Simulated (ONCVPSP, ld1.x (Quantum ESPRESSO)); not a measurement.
## Pseudopotentials across the periodic table

Generated with ld1.x 7.5 (TM, RRKJ, ultrasoft, PAW), atompaw 4.2 or ONCVPSP 4.0.1. The cutoff is in Ry: for ld1.x and atompaw files where the sum of valence levels is converged to 10 mRy in a Bessel basis, for ONCV files where the hardest occupied wave has 1 mHa per electron of residual kinetic energy. The error is the largest all-electron minus pseudo excitation energy over each file’s own four to seven test configurations (ionisations up to +4, promotions, holes and added fractions of an electron), all of which were solved. The labels leave out finer settings (local radius, basis sizes, second energies), which also bear on the numbers. Spin-polarised tests are not counted. The rows are a selection from randomly drawn settings: files with unsolved tests, undetermined cutoffs or missed reference levels are left out.

A true bound ghost makes a file unfit for plane-wave use even where its test errors are small: the radial tests pick states by their node count and pass the ghost by.

| element | potential | cutoff (Ry) | largest error (meV) | bound ghosts |
| --- | --- | --- | --- | --- |
| B | TM, PBE, non-relativistic, rc 1.25/2.90 (sp), local smoothed, core correction no, reference 2s2 2p1 | 21 | +240 | none |
| S | ONCV, Wu-Cohen, scalar-relativistic, rc 1.15/1.70 (sp), local smoothed, core correction no, reference 3s1.75 3p4.25, qcut 6.4/5.5, projectors 1/2 | 89 | +337 | none |
| Mo | TM semilocal, PBE, scalar-relativistic, rc 2.45/3.90/1.35 (spd), local s, core correction no, reference 4d5 5s0.75 5p0 | 45 | +61 | none |
| W | TM semilocal, PBE, scalar-relativistic, rc 2.15/2.75/2.15 (spd), local s, core correction yes, reference 5d4 6s1.5 6p0 | 30 | -81 | none |
| Tl | TM, PBEsol, fully relativistic, rc 2.25/2.30 (sp), local smoothed, core correction yes, reference 6s1.75 6p1.25 | 18 | -352 | none |
| Pb | ONCV, BLYP, fully relativistic, rc 1.70/1.95/1.50 (spd), local smoothed, core correction yes, reference 5d10 6s2 6p1.5, qcut 3.3/4.3/11.3, projectors 2/3/1 | 118 | -129 | s, p3/2, p1/2 |
| At | TM, PBE, scalar-relativistic, rc 1.45/1.95 (sp), local s, core correction no, reference 6s2 6p4.5 | 60 | -52 | d |

Question: Fill in the row for Al: TM, PBE, scalar-relativistic, rc 2.20/2.70/2.20 (spd), local smoothed, core correction yes, reference 3s2 3p1.

Answer: cutoff 10 Ry, largest error +17 meV, bound ghosts: none.

Question: Fill in the row for Os: PAW, PBEsol, non-relativistic, rc 2.05/1.75/1.85 (spd), local smoothed, core correction yes, reference 5s2 5p6 5d6 6s2 6p0.

Answer: cutoff 30 Ry, largest error +34 meV, bound ghosts: none.

Cost: 9 timed runs behind this needed 1 to 9.7 s of wall time each (median 2 s), on one thread (processor not recorded).
